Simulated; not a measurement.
A short molecular-dynamics run on fac-VBr3(THF)3 (C₁₂H₂₄Br₃O₃V).

```yaml
crystal:
  periodic: [false, false, false]
  atoms:
    - {symbol: V, position_ang: [0.908952, 0.937596, 0.939945]}
    - {symbol: Br, position_ang: [0.791394, 0.672833, 3.367344]}
    - {symbol: O, position_ang: [0.884258, 0.721484, -1.264707]}
    - {symbol: C, position_ang: [1.285415, -0.543514, -1.865430]}
    - {symbol: C, position_ang: [1.630329, -0.205837, -3.310027]}
    - {symbol: C, position_ang: [2.248241, 1.188259, -3.151718]}
    - {symbol: C, position_ang: [1.333780, 1.828902, -2.117067]}
    - {symbol: H, position_ang: [0.450856, -1.261267, -1.742833]}
    - {symbol: H, position_ang: [2.175547, -0.918223, -1.315557]}
    - {symbol: H, position_ang: [2.318663, -0.949010, -3.757926]}
    - {symbol: H, position_ang: [0.714504, -0.163056, -3.937534]}
    - {symbol: H, position_ang: [3.275930, 1.107859, -2.741198]}
    - {symbol: H, position_ang: [2.290168, 1.769015, -4.093760]}
    - {symbol: H, position_ang: [1.824328, 2.577837, -1.468835]}
    - {symbol: H, position_ang: [0.428978, 2.285221, -2.574944]}
    - {symbol: Br, position_ang: [3.342303, 0.866822, 0.702659]}
    - {symbol: O, position_ang: [-1.290479, 0.863474, 0.699951]}
    - {symbol: C, position_ang: [-1.885787, 1.233154, -0.577419]}
    - {symbol: C, position_ang: [-3.339907, 1.557285, -0.259949]}
    - {symbol: C, position_ang: [-3.208729, 2.194059, 1.128432]}
    - {symbol: C, position_ang: [-2.167223, 1.304031, 1.791252]}
    - {symbol: H, position_ang: [-1.741943, 0.389419, -1.280357]}
    - {symbol: H, position_ang: [-1.347436, 2.125994, -0.961693]}
    - {symbol: H, position_ang: [-3.790936, 2.228833, -1.016424]}
    - {symbol: H, position_ang: [-3.952266, 0.631553, -0.213338]}
    - {symbol: H, position_ang: [-2.814233, 3.227319, 1.040999]}
    - {symbol: H, position_ang: [-4.158251, 2.226765, 1.697281]}
    - {symbol: H, position_ang: [-1.539028, 1.810814, 2.546432]}
    - {symbol: H, position_ang: [-2.615946, 0.394211, 2.246828]}
    - {symbol: Br, position_ang: [0.621153, 3.362984, 0.837640]}
    - {symbol: O, position_ang: [0.709740, -1.266136, 0.881750]}
    - {symbol: C, position_ang: [-0.555003, -1.880493, 1.265944]}
    - {symbol: C, position_ang: [-0.209300, -3.323298, 1.610664]}
    - {symbol: C, position_ang: [1.180934, -3.157899, 2.235249]}
    - {symbol: C, position_ang: [1.818688, -2.119840, 1.323373]}
    - {symbol: H, position_ang: [-1.263995, -1.762290, 0.423481]}
    - {symbol: H, position_ang: [-0.944155, -1.335678, 2.152723]}
    - {symbol: H, position_ang: [-0.953006, -3.776615, 2.294807]}
    - {symbol: H, position_ang: [-0.158329, -3.949803, 0.694684]}
    - {symbol: H, position_ang: [1.093939, -2.747779, 3.262428]}
    - {symbol: H, position_ang: [1.766595, -4.096695, 2.278968]}
    - {symbol: H, position_ang: [2.569681, -1.472639, 1.812195]}
    - {symbol: H, position_ang: [2.271568, -2.575641, 0.415689]}
basis:
  gaussian: {orbitals: "6-31G*"}
magnetization: {spin_polarized: true, initial_magnetization: 2}
hamiltonian: {xc: {name: BLYP}}
md: {timestep: 1 fs, n_steps: 12, ensemble: nve, temperature: 300, initial_velocities: maxwell_boltzmann, seed: 483}
scf: {omitted_lower_state_checks: [starts]}
```

```sh
$ dft run in.yaml --threads 4 --pin off --events-out ev --progress --plain --max-ram 46080MiB --backend cuda --devices 0, --max-vram 37GiB
```

```tsv
step	time (fs)	potential energy (eV)	kinetic (eV)	T (K)	conserved (eV)
0	0.0	-254775.7872	1.5899	300	-254774.1973
1	1.0	-254775.6537	1.4625	276	-254774.1912
2	2.0	-254775.3570	1.1804	223	-254774.1766
3	3.0	-254775.1141	0.9453	178	-254774.1688
4	4.0	-254775.0404	0.8644	163	-254774.1760
5	5.0	-254775.0340	0.8476	160	-254774.1864
6	6.0	-254774.9430	0.7571	143	-254774.1859
7	7.0	-254774.7770	0.6030	114	-254774.1740
8	8.0	-254774.7399	0.5483	103	-254774.1916
9	9.0	-254774.9105	0.7121	134	-254774.1984
10	10.0	-254775.2148	1.0007	189	-254774.2140
11	11.0	-254775.4198	1.1981	226	-254774.2217
12	12.0	-254775.4071	1.1919	225	-254774.2152
```

Velocities are drawn at the set temperature; a run this short doesn't reach equilibrium.

The 6-31G sets use Cartesian d functions.

Frames (Å, forces in eV/Å):

```xyz
43
time=0.0 fs
V     0.909    0.938    0.940   -0.199   -0.176   -0.052
Br    0.791    0.673    3.367    0.119    0.002    0.533
O     0.884    0.721   -1.265   -0.273    0.103    0.386
C     1.285   -0.544   -1.865    0.129   -0.830    0.131
C     1.630   -0.206   -3.310   -0.062   -0.347   -0.525
C     2.248    1.188   -3.152    0.501    0.270   -0.324
C     1.334    1.829   -2.117    0.051    0.811   -0.071
H     0.451   -1.261   -1.743    0.178    0.179   -0.054
H     2.176   -0.918   -1.316   -0.250    0.082   -0.186
H     2.319   -0.949   -3.758   -0.114    0.117    0.075
H     0.715   -0.163   -3.938    0.160   -0.019    0.092
H     3.276    1.108   -2.741   -0.182    0.025   -0.118
H     2.290    1.769   -4.094   -0.011   -0.099    0.153
H     1.824    2.578   -1.469   -0.117   -0.226   -0.249
H     0.429    2.285   -2.575    0.178   -0.097    0.094
Br    3.342    0.867    0.703    0.537    0.132    0.036
O    -1.290    0.863    0.700    0.449   -0.284    0.149
C    -1.886    1.233   -0.577    0.118    0.076   -0.834
C    -3.340    1.557   -0.260   -0.520   -0.070   -0.352
C    -3.209    2.194    1.128   -0.336    0.498    0.258
C    -2.167    1.304    1.791   -0.110    0.045    0.838
H    -1.742    0.389   -1.280   -0.053    0.187    0.173
H    -1.347    2.126   -0.962   -0.184   -0.239    0.077
H    -3.791    2.229   -1.016    0.077   -0.112    0.118
H    -3.952    0.632   -0.213    0.091    0.160   -0.020
H    -2.814    3.227    1.041   -0.117   -0.178    0.028
H    -4.158    2.227    1.697    0.154   -0.008   -0.096
H    -1.539    1.811    2.546   -0.244   -0.132   -0.242
H    -2.616    0.394    2.247    0.096    0.180   -0.099
Br    0.621    3.363    0.838   -0.001    0.467    0.025
O     0.710   -1.266    0.882    0.025    0.468   -0.358
C    -0.555   -1.880    1.266   -0.836    0.130    0.140
C    -0.209   -3.323    1.611   -0.343   -0.531   -0.066
C     1.181   -3.158    2.235    0.251   -0.310    0.505
C     1.819   -2.120    1.323    0.858   -0.093   -0.007
H    -1.264   -1.762    0.423    0.178   -0.046    0.176
H    -0.944   -1.336    2.153    0.082   -0.183   -0.248
H    -0.953   -3.777    2.295    0.118    0.078   -0.113
H    -0.158   -3.950    0.695   -0.020    0.091    0.158
H     1.094   -2.748    3.262    0.027   -0.119   -0.178
H     1.767   -4.097    2.279   -0.094    0.157   -0.014
H     2.570   -1.473    1.812   -0.220   -0.255   -0.123
H     2.272   -2.576    0.416   -0.091    0.096    0.182
43
time=3.0 fs
V     0.911    0.944    0.944   -0.312   -0.191   -0.143
Br    0.789    0.673    3.367    0.167   -0.023    0.554
O     0.890    0.724   -1.265   -0.432   -0.222    0.546
C     1.293   -0.559   -1.864   -0.737   -0.365    0.165
C     1.635   -0.208   -3.296   -1.681    0.558   -1.096
C     2.236    1.199   -3.159   -0.045   -0.548   -0.029
C     1.346    1.813   -2.115   -2.150    0.269   -1.428
H     0.494   -1.334   -1.691    0.353    0.778   -0.346
H     2.151   -0.856   -1.301    1.006   -0.523    0.361
H     2.285   -0.940   -3.776    0.073   -0.210   -0.243
H     0.663   -0.060   -3.864    0.742   -0.656    0.124
H     3.231    1.043   -2.789    1.083    0.358    0.471
H     2.277    1.823   -4.048   -0.022   -0.018   -0.569
H     1.795    2.564   -1.540    0.910    1.115    1.210
H     0.393    2.290   -2.562    1.068   -0.565    0.259
Br    3.339    0.870    0.701    0.581    0.128    0.039
O    -1.287    0.855    0.687    0.244   -0.288    1.030
C    -1.883    1.228   -0.574    0.632    0.541   -0.396
C    -3.311    1.558   -0.260   -0.571    0.147    0.140
C    -3.208    2.209    1.139    0.830    0.770   -0.302
C    -2.163    1.320    1.802    0.186   -0.626    1.516
H    -1.716    0.429   -1.271   -0.141   -0.916   -0.494
H    -1.305    2.072   -0.975   -0.224    0.388    0.078
H    -3.736    2.204   -1.011   -0.317    0.654   -0.524
H    -3.936    0.656   -0.264   -0.119   -0.272    0.283
H    -2.775    3.245    1.076   -0.338   -0.509   -0.203
H    -4.148    2.287    1.675   -0.416   -0.186    0.287
H    -1.480    1.793    2.571   -0.828   -0.244   -0.826
H    -2.631    0.404    2.295    0.463    0.679   -0.573
Br    0.618    3.361    0.835    0.021    0.485   -0.002
O     0.677   -1.281    0.868    1.292    1.171   -0.307
C    -0.538   -1.878    1.247   -1.737   -0.933    3.003
C    -0.210   -3.351    1.614   -0.552    0.884    0.693
C     1.186   -3.172    2.230   -0.326    0.336    0.120
C     1.835   -2.089    1.333   -0.626   -1.356    0.650
H    -1.268   -1.778    0.472   -0.516    0.163   -0.889
H    -0.998   -1.429    2.217    0.829   -0.056   -1.340
H    -0.985   -3.803    2.296    0.612    0.298   -0.499
H    -0.148   -3.903    0.703    0.027   -1.014   -0.965
H     1.082   -2.794    3.254    0.121   -0.013    0.213
H     1.722   -4.113    2.232    0.558   -0.369    0.089
H     2.592   -1.495    1.846   -0.150    0.324   -0.102
H     2.239   -2.580    0.454    0.442    0.056   -0.558
43
time=6.0 fs
V     0.913    0.950    0.948   -0.386   -0.273   -0.253
Br    0.787    0.673    3.368    0.156   -0.043    0.574
O     0.893    0.725   -1.262   -0.505   -0.566    0.610
C     1.297   -0.576   -1.860    1.548    0.580    0.891
C     1.630   -0.206   -3.289   -1.077    0.406   -0.952
C     2.226    1.206   -3.166    1.509   -0.850    0.137
C     1.346    1.801   -2.120   -0.024    1.708    0.648
H     0.559   -1.349   -1.667   -0.607    0.054   -0.212
H     2.196   -0.833   -1.266    0.043   -0.298   -0.405
H     2.254   -0.945   -3.811   -0.131    0.008   -0.105
H     0.666   -0.009   -3.785   -0.144   -0.800   -0.570
H     3.259    1.009   -2.805   -0.080    0.760    0.080
H     2.263    1.871   -4.043   -0.028   -0.439   -0.293
H     1.827    2.618   -1.530   -0.104   -0.682   -0.029
H     0.435    2.253   -2.531   -0.206    0.087   -0.398
Br    3.336    0.873    0.700    0.616    0.138    0.064
O    -1.282    0.844    0.680    0.152   -0.247    1.450
C    -1.876    1.225   -0.574    1.108   -0.431   -0.961
C    -3.288    1.559   -0.260   -1.425    0.858   -0.435
C    -3.202    2.229    1.148    0.341   -0.219   -0.194
C    -2.158    1.332    1.822   -0.364   -0.494   -0.499
H    -1.704    0.404   -1.293   -0.373   -0.175    0.165
H    -1.282    2.048   -0.981   -0.192    0.581    0.036
H    -3.703    2.225   -1.039   -0.024    0.128    0.142
H    -3.927    0.662   -0.292   -0.032   -0.097    0.397
H    -2.762    3.227    1.094   -0.022    0.387   -0.356
H    -4.166    2.330    1.673    0.071   -0.332    0.036
H    -1.481    1.761    2.536    0.240    0.668    0.353
H    -2.612    0.461    2.300   -0.084   -0.467   -0.082
Br    0.616    3.360    0.832    0.008    0.538    0.016
O     0.651   -1.290    0.852    2.222    1.486   -0.161
C    -0.533   -1.883    1.248   -2.645   -2.170    1.132
C    -0.213   -3.373    1.619    0.575    0.900   -1.895
C     1.189   -3.184    2.226   -0.076   -0.173    0.025
C     1.846   -2.067    1.346   -1.230   -2.324    0.095
H    -1.304   -1.783    0.460    0.322    0.003   -0.046
H    -0.988   -1.522    2.183    0.296    0.986    0.033
H    -0.974   -3.809    2.262   -0.153   -0.213    0.241
H    -0.136   -3.927    0.651   -0.092   -0.230    0.522
H     1.081   -2.842    3.262    0.194    0.004    0.233
H     1.719   -4.151    2.192    0.350    0.278    0.151
H     2.601   -1.492    1.872   -0.125    0.560   -0.066
H     2.239   -2.576    0.453    0.378    0.402   -0.120
43
time=9.0 fs
V     0.914    0.956    0.952   -0.265   -0.248   -0.278
Br    0.785    0.673    3.369    0.083   -0.029    0.561
O     0.894    0.723   -1.256   -0.383   -0.794    0.511
C     1.311   -0.590   -1.851    2.269    1.018    0.883
C     1.616   -0.202   -3.289   -0.173   -0.116   -0.741
C     2.225    1.207   -3.172    1.844   -0.642   -0.014
C     1.345    1.800   -2.121    1.221    1.643    1.388
H     0.577   -1.357   -1.660   -0.700   -0.153   -0.083
H     2.247   -0.836   -1.262   -0.625   -0.149   -0.703
H     2.213   -0.949   -3.855   -0.208    0.233    0.181
H     0.657   -0.025   -3.753   -0.759   -0.504   -0.825
H     3.286    1.038   -2.811   -0.687    0.650   -0.165
H     2.246    1.882   -4.063   -0.033   -0.719    0.110
H     1.855    2.625   -1.515   -0.553   -1.119   -0.464
H     0.460    2.223   -2.534   -1.089    0.626   -0.689
Br    3.334    0.876    0.699    0.604    0.066    0.059
O    -1.277    0.833    0.681    0.024   -0.155    1.310
C    -1.861    1.220   -0.581    1.007   -0.530   -1.045
C    -3.274    1.567   -0.263   -1.677    1.002   -0.623
C    -3.194    2.247    1.155    0.019   -0.648   -0.297
C    -2.156    1.341    1.839   -0.177    0.035   -1.336
H    -1.722    0.362   -1.303   -0.279    0.532    0.556
H    -1.276    2.068   -0.983   -0.268    0.037    0.099
H    -3.673    2.259   -1.058    0.077   -0.341    0.572
H    -3.920    0.661   -0.287    0.108    0.265    0.316
H    -2.752    3.237    1.083    0.038    0.537   -0.260
H    -4.178    2.347    1.675    0.498   -0.324   -0.167
H    -1.466    1.781    2.525    0.369    0.686    0.568
H    -2.600    0.481    2.298   -0.369   -0.961    0.304
Br    0.613    3.359    0.830    0.003    0.632    0.054
O     0.637   -1.291    0.835    2.203    0.958    0.190
C    -0.547   -1.903    1.256   -1.853   -2.229   -0.992
C    -0.213   -3.388    1.612    0.765    0.576   -2.349
C     1.191   -3.197    2.223    0.276   -0.414    0.285
C     1.850   -2.061    1.360   -0.904   -1.886   -0.276
H    -1.317   -1.787    0.441    0.585   -0.145    0.518
H    -0.956   -1.532    2.155   -0.439    1.409    1.354
H    -0.971   -3.831    2.246   -0.263   -0.288    0.416
H    -0.131   -3.975    0.635   -0.129    0.272    1.004
H     1.096   -2.890    3.286    0.179   -0.042   -0.246
H     1.746   -4.168    2.165    0.050    0.652    0.155
H     2.596   -1.446    1.890   -0.539    0.115   -0.251
H     2.271   -2.539    0.442    0.148    0.491    0.409
43
time=12.0 fs
V     0.915    0.962    0.955   -0.328   -0.408   -0.289
Br    0.783    0.674    3.370    0.108   -0.027    0.589
O     0.893    0.717   -1.247   -0.003   -0.712    0.231
C     1.339   -0.597   -1.835   -0.345    0.564   -0.313
C     1.600   -0.198   -3.294   -0.982   -0.094   -0.747
C     2.237    1.203   -3.179   -0.075   -0.435   -0.031
C     1.351    1.811   -2.115   -1.352    0.187   -0.912
H     0.545   -1.369   -1.663    0.475    0.665   -0.172
H     2.256   -0.855   -1.311    0.314   -0.322    0.153
H     2.158   -0.937   -3.885    0.231   -0.086    0.113
H     0.597   -0.084   -3.783    0.432   -0.140    0.022
H     3.266    1.119   -2.828    0.409    0.019    0.144
H     2.226    1.837   -4.078   -0.037   -0.258   -0.219
H     1.845    2.552   -1.529    0.328    0.706    0.708
H     0.413    2.238   -2.585    0.710   -0.104    0.379
Br    3.333    0.879    0.697    0.660    0.075    0.055
O    -1.271    0.820    0.689   -0.054    0.085    1.045
C    -1.840    1.211   -0.595   -0.129    0.494    0.288
C    -3.271    1.581   -0.270   -0.582    0.451    0.343
C    -3.185    2.262    1.160    0.879   -0.088   -1.007
C    -2.154    1.349    1.848    0.475   -0.212    0.106
H    -1.762    0.358   -1.273    0.142   -0.076   -0.173
H    -1.291    2.094   -0.979   -0.032   -0.295   -0.003
H    -3.641    2.270   -1.035   -0.369    0.140   -0.123
H    -3.907    0.678   -0.256   -0.106    0.107    0.108
H    -2.742    3.285    1.051   -0.323   -0.459    0.065
H    -4.154    2.336    1.666   -0.045   -0.127    0.126
H    -1.431    1.851    2.553   -0.878   -0.449   -0.568
H    -2.611    0.434    2.315    0.335    0.601   -0.231
Br    0.611    3.359    0.827    0.008    0.678    0.040
O     0.635   -1.287    0.820    1.484    0.028    0.522
C    -0.574   -1.937    1.260   -0.636   -0.001    1.391
C    -0.208   -3.400    1.591   -0.337    0.417    0.500
C     1.195   -3.212    2.221    0.223    0.200    0.058
C     1.847   -2.069    1.373   -0.939   -0.589   -0.118
H    -1.289   -1.802    0.456   -0.452   -0.053   -0.234
H    -0.950   -1.439    2.212    0.263   -0.308   -0.898
H    -0.983   -3.872    2.258    0.628    0.319   -0.293
H    -0.137   -4.007    0.692    0.010   -0.271   -0.496
H     1.125   -2.940    3.292    0.002    0.114   -0.230
H     1.781   -4.137    2.151    0.213   -0.096    0.020
H     2.548   -1.389    1.889   -0.492   -0.204   -0.031
H     2.318   -2.465    0.461    0.167   -0.036    0.084
```

Run time 2.9 min (4 threads of AMD EPYC 7R13 on a shared host and a share (37 GiB) of an NVIDIA H100 80GB HBM3), peak host memory 1.7 GiB.
